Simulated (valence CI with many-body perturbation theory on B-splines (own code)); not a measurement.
# At⁴⁶⁺ in three bases

Calculated by valence CI with perturbative core correlation (CI+MBPT): three valence electrons over a frozen Dirac-Fock core [Kr], radial functions for each j: 7 s, 7 p, 8 d, 6 f, 4 g, 1 h, with the one-electron correlation potential Σ1, the two-electron term Σ2, the three-electron term Σ3, Breit, model QED; selected CI, second order for the rest, scaled by the run's own slope (own B-spline code, finite nucleus).

No measured spectrum was set against this ion. As an estimate, large intervals hold to a few tenths of a per cent, small ones and those within an open d or f shell to about a per cent. Only levels of the ground parity were solved; by the run's estimate the other parity begins above the list, which can be wrong where configurations are misplaced.

The reference run has the lowest level (4d3/2^3) J=3/2 and an ionisation energy of 2440.46 eV. Its largest variational space holds 4832 state functions.

Levels are named by their leading jj configuration (3d3/2^4 stands for four electrons in 3d with j = 3/2), which in mixed levels can hold well under half, so a name can repeat and another be missing. Letters in brackets count levels of one name in rising energy.

Changed runs:
A. basis 6 s, 6 p, 5 d, 5 f, 1 g
B. basis 5 s, 5 p, 4 d, 4 f

Excitation energies of the reference run in cm⁻¹, and shifts in cm⁻¹:

```csv
Level,Reference,A,B
(4d3/2^2 4d5/2) J=5/2 [a],280131,-180,-522
(4d3/2^2 4d5/2) J=3/2,301890,-131,-140
(4d3/2^2 4d5/2) J=7/2,320747,-22,+92
(4d3/2^2 4d5/2) J=9/2,321165,+14,+237
(4d3/2^2 4d5/2) J=1/2,322919,-69,+154
(4d3/2^2 4d5/2) J=5/2 [b],410541,+99,+730
(4d3/2 4d5/2^2) J=7/2 [a],594595,-163,-423
(4d3/2 4d5/2^2) J=9/2,614274,-117,-178
(4d3/2 4d5/2^2) J=3/2 [a],630152,-76,-86
(4d3/2 4d5/2^2) J=1/2,641798,-25,+307
(4d3/2 4d5/2^2) J=5/2 [a],644875,-81,+84
(4d3/2 4d5/2^2) J=11/2,651067,+23,+435
Ionisation energy (eV),2440.46,-0.047,-0.12
```

Timing: 3 timed runs behind this needed 31 to 38 s of wall time each, on one thread of Arm Neoverse V1. The hosts were shared with other jobs.
